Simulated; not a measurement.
Isolated molecules relaxed with PBE0-D4/def2-TZVP; ΔE leaves out vibrations. CCSD(T)/CBS adds triple-zeta CCSD(T) − MP2 to the extrapolated MP2 energy (def2 sets, frozen cores). Functionals use def2-TZVPP. Each species was taken in one conformer, which may not be the lowest.

Consider the isomerisation: `C=CB(C)N` → `NCC1BC1`.

CCSD(T)/CBS gives +306.7 kJ/mol.

(1) Another level gave +314.0 kJ/mol. Which?
A. ωB97M-V/def2-TZVPP
B. PBE0/def2-TZVPP
C. CCSD/def2-TZVPP
D. HF/def2-TZVPP

Largest T1 diagnostic among the species: 0.012.

## Answers

(1) D. HF/def2-TZVPP 314.0, ωB97M-V 297.7, PBE0 287.8, CCSD/def2-TZVPP 306.3 kJ/mol.

From PBE to PBE0 (25 % exact exchange), in def2-TZVPP and without D4, ΔE moves by −3.7 kJ/mol. In def2-TZVPP, CCSD(T) changes the Hartree–Fock value by −5.5 kJ/mol (the triples alone add +2.2 kJ/mol) and MP2 changes it by −11.5 kJ/mol.

CCSD(T)/CBS has its own doubt, a few kJ/mol and more with outer-core shells, so smaller differences from it don't rank the levels.

Wall-clock times of runs on species here (13 atoms): PBE0-D4/def2-TZVPP single point (2 runs), 2.7 to 2.9 s each; CCSD(T)/def2-TZVPP single point (2 runs), 2.8 to 3 min each. They ran on 4 threads of Arm Neoverse V1. The hosts were shared, and the program was a development build.
